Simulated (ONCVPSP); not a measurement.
Transferability test, ONCV potential for Md (Z = 101)

ONCVPSP 4.0.1 input, shortened (lines: element, Z, core and valence counts, functional; n l f; lmax; l rc ep ncon nbas qcut; lloc lpopt rc5 dvloc0; l nproj debl; icmod fcfact rcfact), PBEsol, scalar-relativistic:

```
  Md 101.00   13    5  -116133      upf
    1    0    2.00
    2    0    2.00
    2    1    6.00
    3    0    2.00
    3    1    6.00
    3    2   10.00
    4    0    2.00
    4    1    6.00
    4    2   10.00
    4    3   14.00
    5    0    2.00
    5    1    6.00
    5    2   10.00
    5    3   12.50
    6    0    2.00
    6    1    6.00
    6    2    0.50
    7    0    2.00
    3
    0    2.35    0.00    4    8    4.20
    1    1.55    0.00    3    6    5.10
    2    3.25    0.00    4    9    5.10
    3    0.95    0.00    4    7   12.70
    4    5    0.80    4.00
    0    2    2.30
    1    2    1.90
    2    3    3.40
    3    2    2.30
    3    3.50    1.55
```

Energies are relative to the spin-unpolarised reference configuration 5f12.5 6s2 6p6 6d0.5 7s2; without spin polarisation the order of configurations can differ from experiment. Not all tests gave a result: 1 of 4 tests not solved or not reliable.

```
valence configuration  charge  ΔE all-electron (eV)  error AE − PS (meV)
 5f13 6s2 6p6 6d0 7s2       0                -3.040                  -36
 5f13 6s2 6p6 6d0 7s1      +1                 3.788                  -37
 5f13 6s2 6p6 6d1 7s0      +1                 7.376                  -33
```

Levels in the configuration 5f13 6s2 6p6 6d0 7s1:

| level | all-electron (eV) | pseudo (eV) |
| --- | --- | --- |
| 5f | -12.350 | -12.341 |
| 6s | -69.092 | -68.912 |
| 6p | -32.290 | -32.292 |
| 7s | -9.666 | -9.660 |

Note: ghosts flagged at negative energy: s at -480.2 eV, p at -245.0 eV; GHOST(+) flagged for d at 62.7 eV, s at 67.5 eV. A true bound ghost makes a file unfit for plane-wave use.

Timing: the ONCVPSP run behind this took 9.4 s (wall time) on one thread (processor not recorded).
